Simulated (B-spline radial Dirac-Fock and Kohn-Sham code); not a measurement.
Magnetic form factor of the 5f shell of Md

System: the free mendelevium atom, 1s2 2s2 2p6 3s2 3p6 3d10 4s2 4p6 4d10 4f14 5s2 5p6 5d10 5f13 6s2 6p6 7s2.

Level of theory: Dirac-Fock orbitals of the configuration average with a finite nucleus; a B-spline atomic structure program. ⟨j_K⟩ is the integral of the 5f radial density with the spherical Bessel function j_K(4πsr), s = sin θ/λ.

Hund's rules give S = 1/2, L = 3, J = 7/2 for 5f13, so g = 1.143, and the dipole approximation is F = ⟨j0⟩ + C₂⟨j2⟩ with C₂ = (2 − g)/g = 0.750.

```
s (Å⁻¹)     ⟨j0⟩     ⟨j2⟩    ⟨j4⟩    ⟨j6⟩  F (dipole)
      0   1.0000   0.0000  0.0000  0.0000      1.0000
   0.05   0.9745   0.0101  0.0001  0.0000      0.9821
    0.1   0.9031   0.0376  0.0008  0.0000      0.9313
   0.15   0.7985   0.0756  0.0035  0.0002      0.8552
    0.2   0.6762   0.1160  0.0092  0.0007      0.7632
   0.25   0.5499   0.1525  0.0179  0.0018      0.6643
    0.3   0.4298   0.1811  0.0291  0.0039      0.5657
   0.35   0.3224   0.2001  0.0419  0.0071      0.4725
    0.4   0.2308   0.2094  0.0552  0.0112      0.3879
   0.45   0.1559   0.2100  0.0679  0.0162      0.3134
    0.5   0.0971   0.2033  0.0795  0.0218      0.2496
    0.6   0.0211   0.1749  0.0967  0.0339      0.1523
    0.7  -0.0132   0.1367  0.1050  0.0454      0.0894
    0.8  -0.0214   0.0979  0.1048  0.0550      0.0520
    0.9  -0.0159   0.0638  0.0978  0.0617      0.0320
      1  -0.0049   0.0370  0.0864  0.0651      0.0229
    1.1   0.0066   0.0178  0.0727  0.0655      0.0200
    1.2   0.0160   0.0055  0.0585  0.0633      0.0201
    1.4   0.0258  -0.0041  0.0328  0.0534      0.0228
    1.6   0.0254  -0.0022  0.0145  0.0401      0.0238
```

Radial moments of the shell: ⟨r²⟩ = 1.408, ⟨r⁴⟩ = 4.523, ⟨r⁶⟩ = 32.69 in powers of bohr.

Values without a named source are computed, but for edge energies of neutral atoms, which are taken from tables.
